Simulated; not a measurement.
CH4F2GeO can be A, `C[O][GeH]([F])[F]`, or B, `[CH3][Ge]([OH])([F])[F]`.

Isolated molecules relaxed with PBE0-D4/def2-TZVP; ΔE leaves out vibrations. CBS: MP2 limit from def2 TZ/QZ plus the TZ coupled-cluster correction, frozen cores. Functionals use def2-TZVPP. B3LYP here is the variant with VWN-RPA as its local correlation; programs differ in this. For Ge outer-core shells are correlated without core-valence functions, which leaves a few kJ/mol of doubt a bond. Scalar relativity is left out up to krypton. Each species was taken in one conformer, which may not be the lowest.

A:

Z-matrix (Å, degrees):
```
C
O 1 1.421
H 1 1.094 2 111.4
H 1 1.091 2 107.2 3 -118.9
H 1 1.094 2 111.4 3 122.1
Ge 2 1.737 1 120.9 3 -61.0
F 6 1.722 2 109.2 1 -56.1
F 6 1.722 2 109.2 1 56.4
H 6 1.517 2 111.7 1 -179.8
```

B:

```xyz
9

C     0.158    0.103    1.339
Ge   -0.115   -0.276   -0.514
O     0.110    1.132   -1.524
F     0.929   -1.527   -1.086
F    -1.687   -0.920   -0.825
H    -0.549    0.867    1.660
H     1.176    0.464    1.488
H     0.004   -0.805    1.920
H    -0.026    0.961   -2.459
```

Task: Which is lower in electronic energy at CCSD(T)/CBS, and by how much? (An estimate is asked.)

Result: the program gave: B, by 26.8 kcal/mol.

Task: Give E(B) − E(A) in kcal/mol with B3LYP-D4, B3LYP, ωB97M-V, B2PLYP, BLYP-D4, CCSD(T)/def2-SVP, r2SCAN-D4. (Best estimate.)

Result: Computed: B3LYP-D4 -24.4, B3LYP -24.3, ωB97M-V -25.8, B2PLYP -25.3, BLYP-D4 -23.8, CCSD(T)/def2-SVP -21.3, r2SCAN-D4 -26.0. None reverses the order clearly.

Task: Does the order hold for the free energy at 298.15 K (harmonic terms from PBE0-D4)? (Best estimate.)

Result: Computed: Yes: G(B) − G(A) = -26.6 kcal/mol, for one conformer each.

Largest T1 diagnostic: 0.012.

At CCSD(T), def2-SVP lies +5.5 kcal/mol from the extrapolated value and def2-TZVPP +0.7 kcal/mol. Leaving LDA and LC-ωPBE aside and taking each functional with its dispersion term where it has one, the values, not all of them listed here, spread over 3.0 kcal/mol, from PBE-QIDH to BLYP-D4.

Wall-clock times of runs on species here (9 atoms): BLYP-D4/def2-TZVPP single point (2 runs), 1.5 to 3 s each; LC-wPBE/def2-TZVPP single point, 3.7 s; r2SCAN-D4/def2-TZVPP single point (2 runs), 3.3 to 7.5 s each; CCSD(T)/def2-SVP single point (2 runs), 7 to 14 s each; PBE0-D4/def2-TZVP relaxation (2 runs), 28 to 52 s each; CCSD(T)/def2-TZVPP single point (2 runs), 2.4 to 5.6 min each. They ran on 4 threads of Arm Neoverse N1 (where recorded). Some hosts were shared, and the program was a development build.
